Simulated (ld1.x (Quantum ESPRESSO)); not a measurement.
# Cutoff test, La, RRKJ

La (Z = 57), norm-conserving RRKJ (Kleinman–Bylander form), made with ld1.x (Quantum ESPRESSO) 7.5 (LDA (PZ), scalar-relativistic). Core [Kr] 4d10 5s2, reference 4f0 5p6 5d0 6s0 6p0 (charge +3). Waves: 5p (bound): rc 2.35 bohr; 5d (bound, empty): rc 3.50 bohr; 4f (bound, empty): rc 1.50 bohr; 6s (bound, empty): rc 3.20 bohr. Local part: the s channel. Core correction: none.

The pseudo-atom Hamiltonian at the reference potential is diagonalised in spherical Bessel functions j_l(qr) that vanish at 20 bohr, with q² up to the cutoff. All-electron valence levels (Ry): 5p -3.3011, 6p -1.1570, 5d -1.7264, 4f -2.0324, 6s -1.4947.

Q: How do the lowest levels (Ry) of each channel move with the cutoff, and are there ghosts?

A:

```
cutoff (Ry)     p #1     p #2     p #3     d #1     d #2     f #1     f #2     s #1  Σ f·Δε (mRy)
          8  -3.2648  -1.0470  -0.5473  -1.7102  -0.7104  -0.6174  -0.3745  -1.4934         217.8
         12  -3.2702  -1.0482  -0.5479  -1.7263  -0.7115  -0.6176  -0.3746  -1.4939         185.5
         18  -3.2928  -1.0489  -0.5481  -1.7264  -0.7115  -0.6188  -0.3752  -1.4946          49.4
         21  -3.2982  -1.0489  -0.5481  -1.7264  -0.7116  -0.6195  -0.3756  -1.4946          17.3
         30  -3.3009  -1.0491  -0.5481  -1.7264  -0.7116  -0.6222  -0.3772  -1.4947           1.0
         40  -3.3010  -1.0491  -0.5481  -1.7264  -0.7116  -0.6326  -0.3842  -1.4947           0.2
        400  -3.3011  -1.0491  -0.5481  -1.7264  -0.7116  -2.0324  -0.5996  -1.4947           0.0
```

Result: no extra level below or beside the all-electron valence levels (p, d, f, s tested); 10 mRy is reached at 25 Ry and 1 mRy at 30 Ry.

The cutoffs count occupied waves only; the empty 4f level needs 90 Ry at the loose tolerance. 1 of 9 tests not solved or not reliable.

Timing: the run behind this took 2.5 s on one thread (processor not recorded).
